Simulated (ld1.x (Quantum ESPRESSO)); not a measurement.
nickel RRKJ: all-electron and pseudo phase curves

ld1.x (Quantum ESPRESSO) 7.5 input, shortened:

```
&input
   title='Ni', zed=28., rel=1, dft='PZ', iswitch=3,
   config='[Ar] 3d8.5 4s1.5 4p0'
 /
 &inputp
   pseudotype=2, tm=.false., rho0=0.02, lloc=-1, rcloc=2.70,
   nlcc=.false.
 /
3
4S  1  0   1.50   0.00  2.05  2.05  0.0
4P  2  1   0.00   0.00  3.20  3.20  0.0
3D  3  2   8.50   0.00  1.70  1.70  0.0
 &test
   configts(1)='3d8.5 4s1.5 4p0'
 /
```

The phase is arctan(r·u′/u) with u = r·R(r), unwrapped; energies in Ry, scanned from -3 to 5 Ry. A pole is an energy at which the radial function vanishes at the test radius. The pseudo phase is shifted by a multiple of π to meet the all-electron one at the reference energy, and phase errors are pseudo minus all-electron; the curves can meet again beyond the range given. Levels narrower than the energy grid can be missing from the lists of poles.

| channel | radius (bohr) | reference energy (Ry) | poles, all-electron | poles, pseudo | unbroken range about the reference energy with phases within 0.05 rad | phase error 1 Ry above the reference energy (rad) |
| --- | --- | --- | --- | --- | --- | --- |
| s | 3.49 | -0.39 | 0.09, 3.98 | 0.09, 3.21 | below 1.3 | -0.005 |
| p | 3.49 | -0.08 | 0.79, 4.77 | 0.78, 4.17 | below 1.9 | -0.004 |
| d | 3.49 | -0.50 | -0.48, 2.07 | -0.48, 2.34 | below 0.4 | +0.071 |

Phases in the p channel:

| E (Ry) | all-electron | pseudo |
| --- | --- | --- |
| -3.00 | 1.398 | 1.398 |
| -2.76 | 1.390 | 1.390 |
| -2.52 | 1.380 | 1.380 |
| -2.28 | 1.369 | 1.369 |
| -2.04 | 1.356 | 1.356 |
| -1.80 | 1.339 | 1.339 |
| -1.56 | 1.319 | 1.319 |
| -1.32 | 1.291 | 1.291 |
| -1.08 | 1.252 | 1.252 |
| -0.84 | 1.193 | 1.193 |
| -0.60 | 1.089 | 1.088 |
| -0.36 | 0.856 | 0.855 |
| -0.12 | 0.132 | 0.132 |
| 0.12 | -0.955 | -0.956 |
| 0.36 | -1.345 | -1.346 |
| 0.60 | -1.500 | -1.502 |
| 0.84 | -1.588 | -1.591 |
| 1.08 | -1.653 | -1.658 |
| 1.32 | -1.713 | -1.722 |
| 1.56 | -1.781 | -1.798 |
| 1.80 | -1.873 | -1.911 |
| 2.04 | -2.030 | -2.132 |
| 2.28 | -2.386 | -2.749 |
| 2.52 | -3.272 | -3.828 |
| 2.76 | -4.047 | -4.290 |
| 3.00 | -4.340 | -4.465 |
| 3.24 | -4.473 | -4.556 |
| 3.48 | -4.548 | -4.612 |
| 3.72 | -4.598 | -4.654 |
| 3.96 | -4.633 | -4.686 |
| 4.20 | -4.662 | -4.715 |
| 4.44 | -4.685 | -4.743 |
| 4.68 | -4.705 | -4.771 |
| 4.92 | -4.724 | -4.803 |

Cost: the run behind this took 4.2 s of wall time on one thread (processor not recorded).
